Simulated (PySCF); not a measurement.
PySCF job for ScF₂, SMILES [F][Sc][F] (connectivity only; charge and spin as stated), neutral, multiplicity 2, r2SCAN/def2-TZVPD. The structure is a stationary point at PBE0-D3(BJ)/def2-TZVP. The spin state was assumed, not searched. The isomer is the one that the SMILES or the coordinates give; other isomers of the formula were not compared.

```python
import numpy as np
from pyscf import gto, scf, dft, lo
from pyscf.data import radii
from pyscf.prop.polarizability import uks as pol

mol = gto.M(
    atom='''
    Sc    0.00000000   -0.00000000    0.42292132
    F     0.00000000    1.57774736   -0.49340821
    F     0.00000000   -1.57774736   -0.49340821
    ''',
    basis='def2-TZVPD',
    charge=0,
    spin=1,
    max_memory=1600,
    verbose=4,
)
mf = dft.UKS(mol, xc='r2scan').density_fit(auxbasis='def2-universal-jkfit')
mf.grids.level = 4
mf.conv_tol = 1e-10
mf.max_cycle = 100
mf.kernel()
fine, coarse = mf.grids, dft.Grids(mol).set(level=1).build(with_non0tab=True)
for _ in range(3):  # follow internal instabilities
    mf.grids = coarse
    mo, _, stable, _ = mf.stability(return_status=True, nroots=4)
    mf.grids = fine
    if stable:
        break
    mf.kernel(mf.make_rdm1(mo, mf.mo_occ))
mf.analyze()

# [left out here: the lines that compute and print the populations, bond orders and multipoles]
```

Program output:

```
PySCF version 2.14.0

[INPUT] verbose = 4
[INPUT] num. atoms = 3
[INPUT] num. electrons = 39
[INPUT] charge = 0
[INPUT] spin (= nelec alpha-beta = 2S) = 1
[INPUT] symmetry False subgroup None
[INPUT] Mole.unit = angstrom
[INPUT] Symbol           X                Y                Z      unit          X                Y                Z       unit  Magmom
[INPUT]  1 Sc     0.000000000000   0.000000000000   0.422921320000 AA    0.000000000000   0.000000000000   0.799205467040 Bohr   0.0
[INPUT]  2 F      0.000000000000   1.577747360000  -0.493408210000 AA    0.000000000000   2.981510404156  -0.932406384512 Bohr   0.0
[INPUT]  3 F      0.000000000000  -1.577747360000  -0.493408210000 AA    0.000000000000  -2.981510404156  -0.932406384512 Bohr   0.0

nuclear repulsion = 123.216270857209
number of shells = 44
number of NR pGTOs = 205
number of NR cGTOs = 128
basis = def2-TZVPD
ecp = {}


******** <class 'pyscf.df.df_jk.DFUKS'> ********
method = DFUKS
initial guess = minao
damping factor = 0
level_shift factor = 0
DIIS = <class 'pyscf.scf.diis.CDIIS'>
diis_start_cycle = 1
diis_space = 8
diis_damp = 0
SCF conv_tol = 1e-10
SCF conv_tol_grad = None
SCF max_cycles = 100
direct_scf = False
number electrons alpha = 20  beta = 19
XC library pyscf.dft.libxc version 7.1.2
    S. Lehtola, C. Steigemann, M. J. T. Oliveira, and M. A. L. Marques,  SoftwareX 7, 1–5 (2018)
XC functionals = r2scan
    J. W. Furness, A. D. Kaplan, J. Ning, J. P. Perdew, and J. Sun,  J. Phys. Chem. Lett. 11, 8208–8215 (2020)
    J. W. Furness, A. D. Kaplan, J. Ning, J. P. Perdew, and J. Sun,  J. Phys. Chem. Lett. 11, 9248–9248 (2020)
    J. W. Furness, A. D. Kaplan, J. Ning, J. P. Perdew, and J. Sun,  J. Phys. Chem. Lett. 11, 8208–8215 (2020)
    J. W. Furness, A. D. Kaplan, J. Ning, J. P. Perdew, and J. Sun,  J. Phys. Chem. Lett. 11, 9248–9248 (2020)
radial grids:
    Treutler-Ahlrichs [JCP 102, 346 (1995); DOI:10.1063/1.469408] (M4) radial grids

becke partition: Becke, JCP 88, 2547 (1988); DOI:10.1063/1.454033
pruning grids: <function nwchem_prune>
grids dens level: 4
symmetrized grids: False
atomic radii adjust function: <function treutler_atomic_radii_adjust>
small_rho_cutoff = 0
Set gradient conv threshold to 1e-05
tot grids = 88056
init E= -960.213849947204
  alpha nocc = 20  HOMO = -0.36182843753071  LUMO = -0.360139018493165
  beta  nocc = 19  HOMO = -0.564597107127487  LUMO = -0.361828437530709

WARN: HOMO -0.36182843753071 >= LUMO -0.361828437530709

cycle= 1 E= -960.189990814246  delta_E= 0.0239  |g|= 0.844  |ddm|= 1.67
  alpha nocc = 20  HOMO = -0.0151581782216555  LUMO = 0.0304798295622
  beta  nocc = 19  HOMO = -0.177283214821938  LUMO = -0.00853296604642105
  HOMO = -0.0151581782217  LUMO = -0.00853296604642  gap/eV = 0.18028
cycle= 2 E= -960.088834945006  delta_E= 0.101  |g|= 1.02  |ddm|= 2.04
  alpha nocc = 20  HOMO = -0.121304881743516  LUMO = -0.0658769801131513
  beta  nocc = 19  HOMO = -0.335067503053069  LUMO = -0.0927807538786753
  HOMO = -0.121304881744  LUMO = -0.0927807538787  gap/eV = 0.77618
cycle= 3 E= -960.497647638268  delta_E= -0.409  |g|= 0.132  |ddm|= 1.47
  alpha nocc = 20  HOMO = -0.155297139564269  LUMO = -0.0914817101078575
  beta  nocc = 19  HOMO = -0.354950409412867  LUMO = -0.0980176862780673
  HOMO = -0.155297139564  LUMO = -0.0980176862781  gap/eV = 1.55865
cycle= 4 E= -960.505235396503  delta_E= -0.00759  |g|= 0.0468  |ddm|= 0.249
  alpha nocc = 20  HOMO = -0.16347929446504  LUMO = -0.101466687511223
  beta  nocc = 19  HOMO = -0.34894674698496  LUMO = -0.101557818492625
  HOMO = -0.163479294465  LUMO = -0.101557818493  gap/eV = 1.68497
cycle= 5 E= -960.505457940138  delta_E= -0.000223  |g|= 0.0577  |ddm|= 0.111
  alpha nocc = 20  HOMO = -0.162252522668337  LUMO = -0.0967293306479165
  beta  nocc = 19  HOMO = -0.353245006647946  LUMO = -0.0971932295403146
  HOMO = -0.162252522668  LUMO = -0.0971932295403  gap/eV = 1.77035
cycle= 6 E= -960.506708885286  delta_E= -0.00125  |g|= 0.0122  |ddm|= 0.0386
  alpha nocc = 20  HOMO = -0.161538086934814  LUMO = -0.0937625554251662
  beta  nocc = 19  HOMO = -0.35029049803335  LUMO = -0.0970308036052214
  HOMO = -0.161538086935  LUMO = -0.0970308036052  gap/eV = 1.75533
cycle= 7 E= -960.50682222109  delta_E= -0.000113  |g|= 0.00749  |ddm|= 0.0299
  alpha nocc = 20  HOMO = -0.15987691594112  LUMO = -0.0899671140848098
  beta  nocc = 19  HOMO = -0.348377435983296  LUMO = -0.0961636400622945
  HOMO = -0.159876915941  LUMO = -0.0961636400623  gap/eV = 1.73373
cycle= 8 E= -960.506881263845  delta_E= -5.9e-05  |g|= 0.0022  |ddm|= 0.0297
  alpha nocc = 20  HOMO = -0.159589612930301  LUMO = -0.0892748654561937
  beta  nocc = 19  HOMO = -0.348002167514743  LUMO = -0.0962152058824138
  HOMO = -0.15958961293  LUMO = -0.0962152058824  gap/eV = 1.72451
cycle= 9 E= -960.506886105139  delta_E= -4.84e-06  |g|= 0.0004  |ddm|= 0.00789
  alpha nocc = 20  HOMO = -0.159556754086724  LUMO = -0.0891798196949508
  beta  nocc = 19  HOMO = -0.347980080683306  LUMO = -0.0962745923802951
[...]
spin_pop of  1 F 4f+1      0.00000
spin_pop of  1 F 4f+2     -0.00000
spin_pop of  1 F 4f+3      0.00000
spin_pop of  2 F 1s        0.00000
spin_pop of  2 F 2s        0.00240
spin_pop of  2 F 3s        0.00246
spin_pop of  2 F 4s        0.00100
spin_pop of  2 F 5s        0.00036
spin_pop of  2 F 6s        0.00014
spin_pop of  2 F 2px      -0.00508
spin_pop of  2 F 2py      -0.00597
spin_pop of  2 F 2pz      -0.00155
spin_pop of  2 F 3px       0.00010
spin_pop of  2 F 3py       0.00015
spin_pop of  2 F 3pz       0.00280
spin_pop of  2 F 4px      -0.00002
spin_pop of  2 F 4py       0.00001
spin_pop of  2 F 4pz       0.00157
spin_pop of  2 F 5px      -0.00002
spin_pop of  2 F 5py       0.00000
spin_pop of  2 F 5pz       0.00097
spin_pop of  2 F 3dxy      0.00001
spin_pop of  2 F 3dyz      0.00003
spin_pop of  2 F 3dz^2     0.00002
spin_pop of  2 F 3dxz      0.00000
spin_pop of  2 F 3dx2-y2    0.00002
spin_pop of  2 F 4dxy      0.00003
spin_pop of  2 F 4dyz      0.00030
spin_pop of  2 F 4dz^2     0.00013
spin_pop of  2 F 4dxz      0.00001
spin_pop of  2 F 4dx2-y2    0.00001
spin_pop of  2 F 5dxy      0.00003
spin_pop of  2 F 5dyz      0.00060
spin_pop of  2 F 5dz^2     0.00024
spin_pop of  2 F 5dxz      0.00001
spin_pop of  2 F 5dx2-y2    0.00000
spin_pop of  2 F 4f-3      0.00000
spin_pop of  2 F 4f-2      0.00000
spin_pop of  2 F 4f-1      0.00000
spin_pop of  2 F 4f+0      0.00000
spin_pop of  2 F 4f+1      0.00000
spin_pop of  2 F 4f+2     -0.00000
spin_pop of  2 F 4f+3      0.00000
 ** Mulliken Spin Density (per atom)  **
spin density of  0 Sc =      0.99844
spin density of  1 F =      0.00078
spin density of  2 F =      0.00078
 ** Mulliken pop alpha/beta on meta-lowdin orthogonal AOs **
 ** Mulliken pop       alpha | beta **
pop of  0 Sc 1s        1.00000 | 1.00000
pop of  0 Sc 2s        0.99994 | 0.99994
pop of  0 Sc 3s        0.99988 | 0.99984
pop of  0 Sc 4s        0.61070 | 0.04738
pop of  0 Sc 5s        0.00225 | 0.00068
pop of  0 Sc 6s        0.00025 | 0.00012
pop of  0 Sc 2px       0.99998 | 0.99998
pop of  0 Sc 2py       0.99998 | 0.99998
pop of  0 Sc 2pz       0.99998 | 0.99998
pop of  0 Sc 3px       0.99984 | 0.99986
pop of  0 Sc 3py       0.99927 | 0.99934
pop of  0 Sc 3pz       0.99964 | 0.99965
pop of  0 Sc 4px       0.00230 | 0.00139
pop of  0 Sc 4py       0.00106 | 0.00090
pop of  0 Sc 4pz       0.02826 | 0.00084
pop of  0 Sc 5px       0.00022 | 0.00024
pop of  0 Sc 5py       0.00058 | 0.00047
pop of  0 Sc 5pz       0.00058 | 0.00027
pop of  0 Sc 6px       0.00016 | 0.00014
pop of  0 Sc 6py       0.00004 | 0.00004
pop of  0 Sc 6pz       0.00016 | 0.00009
pop of  0 Sc 3dxy      0.09487 | 0.08869
pop of  0 Sc 3dyz      0.16076 | 0.15324
pop of  0 Sc 3dz^2     0.09248 | 0.06709
pop of  0 Sc 3dxz      0.03532 | 0.03246
pop of  0 Sc 3dx2-y2    0.45600 | 0.09818
pop of  0 Sc 4dxy      0.00001 | 0.00000
pop of  0 Sc 4dyz      0.00196 | 0.00178
pop of  0 Sc 4dz^2     0.00100 | 0.00006
pop of  0 Sc 4dxz      0.00004 | 0.00006
pop of  0 Sc 4dx2-y2    0.00307 | 0.00122
pop of  0 Sc 5dxy      0.00008 | 0.00009
pop of  0 Sc 5dyz      0.00025 | 0.00029
pop of  0 Sc 5dz^2     0.00058 | 0.00012
pop of  0 Sc 5dxz      0.00007 | 0.00006
pop of  0 Sc 5dx2-y2    0.00078 | 0.00014
pop of  0 Sc 6dxy      0.00005 | 0.00004
pop of  0 Sc 6dyz      0.00005 | 0.00005
pop of  0 Sc 6dz^2     0.00018 | 0.00002
pop of  0 Sc 6dxz      0.00001 | 0.00001
pop of  0 Sc 6dx2-y2    0.00004 | 0.00003
pop of  0 Sc 4f-3      0.00030 | 0.00033
pop of  0 Sc 4f-2      0.00060 | 0.00066
pop of  0 Sc 4f-1      0.00119 | 0.00120
pop of  0 Sc 4f+0      0.00018 | 0.00018
pop of  0 Sc 4f+1      0.00001 | 0.00001
pop of  0 Sc 4f+2      0.00103 | 0.00036
pop of  0 Sc 4f+3      0.00061 | 0.00069
pop of  1 F 1s        0.99998 | 0.99998
pop of  1 F 2s        0.95907 | 0.95667
pop of  1 F 3s        0.00329 | 0.00084
pop of  1 F 4s        0.00110 | 0.00009
pop of  1 F 5s        0.00040 | 0.00004
pop of  1 F 6s        0.00017 | 0.00003
pop of  1 F 2px       0.93066 | 0.93573
pop of  1 F 2py       0.90757 | 0.91354
pop of  1 F 2pz       0.93643 | 0.93798
pop of  1 F 3px       0.00106 | 0.00096
pop of  1 F 3py       0.00088 | 0.00073
pop of  1 F 3pz       0.00386 | 0.00106
pop of  1 F 4px       0.00011 | 0.00012
pop of  1 F 4py       0.00011 | 0.00009
pop of  1 F 4pz       0.00168 | 0.00011
pop of  1 F 5px       0.00010 | 0.00012
pop of  1 F 5py       0.00006 | 0.00006
pop of  1 F 5pz       0.00109 | 0.00012
pop of  1 F 3dxy      0.00039 | 0.00038
pop of  1 F 3dyz      0.00051 | 0.00048
pop of  1 F 3dz^2     0.00036 | 0.00034
pop of  1 F 3dxz      0.00016 | 0.00016
pop of  1 F 3dx2-y2    0.00037 | 0.00035
pop of  1 F 4dxy      0.00017 | 0.00014
pop of  1 F 4dyz      0.00044 | 0.00014
pop of  1 F 4dz^2     0.00030 | 0.00017
pop of  1 F 4dxz      0.00010 | 0.00009
pop of  1 F 4dx2-y2    0.00011 | 0.00011
pop of  1 F 5dxy      0.00007 | 0.00004
pop of  1 F 5dyz      0.00064 | 0.00004
pop of  1 F 5dz^2     0.00033 | 0.00009
pop of  1 F 5dxz      0.00008 | 0.00006
pop of  1 F 5dx2-y2    0.00002 | 0.00002
pop of  1 F 4f-3      0.00000 | 0.00000
pop of  1 F 4f-2      0.00000 | 0.00000
pop of  1 F 4f-1      0.00000 | 0.00000
pop of  1 F 4f+0      0.00000 | 0.00000
pop of  1 F 4f+1      0.00000 | 0.00000
pop of  1 F 4f+2      0.00001 | 0.00001
pop of  1 F 4f+3      0.00000 | 0.00000
pop of  2 F 1s        0.99998 | 0.99998
pop of  2 F 2s        0.95907 | 0.95667
pop of  2 F 3s        0.00329 | 0.00084
pop of  2 F 4s        0.00110 | 0.00009
pop of  2 F 5s        0.00040 | 0.00004
pop of  2 F 6s        0.00017 | 0.00003
pop of  2 F 2px       0.93066 | 0.93573
pop of  2 F 2py       0.90757 | 0.91354
pop of  2 F 2pz       0.93643 | 0.93798
pop of  2 F 3px       0.00106 | 0.00096
pop of  2 F 3py       0.00088 | 0.00073
pop of  2 F 3pz       0.00386 | 0.00106
pop of  2 F 4px       0.00011 | 0.00012
pop of  2 F 4py       0.00011 | 0.00009
pop of  2 F 4pz       0.00168 | 0.00011
pop of  2 F 5px       0.00010 | 0.00012
pop of  2 F 5py       0.00006 | 0.00006
pop of  2 F 5pz       0.00109 | 0.00012
pop of  2 F 3dxy      0.00039 | 0.00038
pop of  2 F 3dyz      0.00051 | 0.00048
pop of  2 F 3dz^2     0.00036 | 0.00034
pop of  2 F 3dxz      0.00016 | 0.00016
pop of  2 F 3dx2-y2    0.00037 | 0.00035
pop of  2 F 4dxy      0.00017 | 0.00014
pop of  2 F 4dyz      0.00044 | 0.00014
pop of  2 F 4dz^2     0.00030 | 0.00017
pop of  2 F 4dxz      0.00010 | 0.00009
pop of  2 F 4dx2-y2    0.00011 | 0.00011
pop of  2 F 5dxy      0.00007 | 0.00004
pop of  2 F 5dyz      0.00064 | 0.00004
pop of  2 F 5dz^2     0.00033 | 0.00009
pop of  2 F 5dxz      0.00008 | 0.00006
pop of  2 F 5dx2-y2    0.00002 | 0.00002
pop of  2 F 4f-3      0.00000 | 0.00000
pop of  2 F 4f-2      0.00000 | 0.00000
pop of  2 F 4f-1      0.00000 | 0.00000
pop of  2 F 4f+0      0.00000 | 0.00000
pop of  2 F 4f+1      0.00000 | 0.00000
pop of  2 F 4f+2      0.00001 | 0.00001
pop of  2 F 4f+3      0.00000 | 0.00000
In total            20.00000 | 19.00000
 [note: PySCF takes these on meta-Lowdin orbitals]
 ** Mulliken atomic charges   ( Nelec_alpha | Nelec_beta ) **
charge of  0Sc =      1.00522  (    10.49661      9.49817 )
charge of  1F =     -0.50261  (     4.75169      4.75091 )
charge of  2F =     -0.50261  (     4.75169      4.75091 )
Dipole moment(X, Y, Z, Debye): -0.00000,  0.00000,  3.26213
Mulliken charges [ 1.098 -0.549 -0.549] spin [ 1.0438 -0.0219 -0.0219]
lowdin charges [ 0.9658 -0.4829 -0.4829] spin [0.8693 0.0654 0.0654]
meta_lowdin charges [ 1.0052 -0.5026 -0.5026] spin [9.984e-01 8.000e-04 8.000e-04]
bond order Sc1-F2: Mayer 0.780, Wiberg (Lowdin) 1.884
bond order Sc1-F3: Mayer 0.780, Wiberg (Lowdin) 1.884
bond order F2-F3: Mayer 0.019, Wiberg (Lowdin) 0.104
dipole / D [-0.      0.      3.2621] traceless quadrupole (Buckingham) / D A [[ 2.805   0.     -0.    ]
 [ 0.     -8.4783 -0.    ]
 [-0.     -0.      5.6732]]
ESP charges [ 0.7547 -0.3773 -0.3773]
Isotropic polarizability 91.9967739832
Polarizability anisotropy 62.5207486796
```

The calculation finished and met its thresholds.
